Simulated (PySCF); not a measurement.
A side-by-side comparison of computed properties.

First species: C6H16OSSi.
Cartesian coordinates in Å at the GFN2-xTB level; atoms count from 1:
```xyz
25
C6H16OSSi angstrom
C     -3.299    0.931    0.307
C     -3.008   -0.323   -0.513
Si    -1.277   -0.331   -1.301
C      0.076   -0.147    0.039
C     -0.029   -1.211    1.128
C      1.456   -0.177   -0.588
S      2.725    0.272    0.704
C      4.093    0.545   -0.511
O      2.334    1.597    1.188
H     -4.298    0.889    0.737
H     -3.236    1.821   -0.316
H     -2.585    1.037    1.121
H     -3.134   -1.200    0.124
H     -3.757   -0.411   -1.301
H     -1.072   -1.605   -2.008
H     -1.142    0.775   -2.258
H     -0.024    0.834    0.516
H      0.122   -2.206    0.711
H      0.725   -1.043    1.897
H     -1.007   -1.184    1.603
H      1.717   -1.171   -0.948
H      1.539    0.545   -1.398
H      4.280   -0.388   -1.030
H      4.975    0.845    0.045
H      3.814    1.331   -1.205
```

Second species: C6H11NSi2.
SMILES: `[SiH3]/C=C/[SiH2]n1cccc1`

Levels: PBE0/pcSseg-1 for dipole moment, HOMO energy, LUMO energy and HOMO–LUMO gap; GFN2-xTB for rotational constant A and rotational constant C. Geometries: GFN2-xTB. Each species is one conformer at its optimised geometry, gas phase, non-relativistic unless stated. Electronic properties by PySCF.

The conformers computed, where there is a choice (atom-mapped SMILES and torsion angles):
- `[CH3:1][CH2:2][SiH2:3][C@@H:4]([CH3:5])[CH2:6][S@@:7]([CH3:8])=[O:9]`: C1–C2–Si3–C4 57°, C2–Si3–C4–C5 55°, Si3–C4–C6–S7 171°, C4–C6–S7–C8 -166°
- `[SiH3:1]/[CH:2]=[CH:3]/[SiH2:4][n:5]1[cH:6][cH:7][cH:8][cH:9]1`: C2–C3–Si4–N5 -124°, C3–Si4–N5–C6 -158°

Problem. Which of the two has the higher rotational constant C, and by how much?

Solution. The first: 0.466 GHz against 0.421 GHz, a difference of 0.045 GHz.

Problem. Which has the higher rotational constant A?

Solution. The second: 3.023 GHz against 2.381 GHz, a difference of 0.642 GHz.

Problem. Which has the higher HOMO–LUMO gap?

Solution. The first: 7.23 eV against 5.00 eV, a difference of 2.23 eV.

Problem. Which of the two has the higher HOMO energy, and by how much?

Solution. The second: -6.16 eV against -6.48 eV, a difference of 0.32 eV.

Problem. Which has the higher dipole moment?

Solution. The first: 3.02 D against 1.82 D, a difference of 1.20 D.

Problem. Which of the two has the higher LUMO energy, and by how much?

Solution. The first: 0.75 eV against -1.16 eV, a difference of 1.91 eV.

On the first: A dipole of 3.02 D is allowed in C1, and pure rotational transitions are dipole-allowed. The dipole matches unit charges of opposite sign 0.63 Å apart (1 e·Å = 4.8032 D).

On the second: A dipole of 1.82 D is allowed in C1, and pure rotational transitions are dipole-allowed. The dipole matches unit charges of opposite sign 0.38 Å apart (1 e·Å = 4.8032 D).

Of two timed runs behind this (PBE0/pcSseg-1 NMR shielding; inputs of 20 to 25 atoms), the shorter needed 59 s of wall time and the longer 79 s, on one thread of Arm Neoverse V1 or Intel Xeon at 2.7 GHz. The hosts were shared with other jobs, which can slow a run.
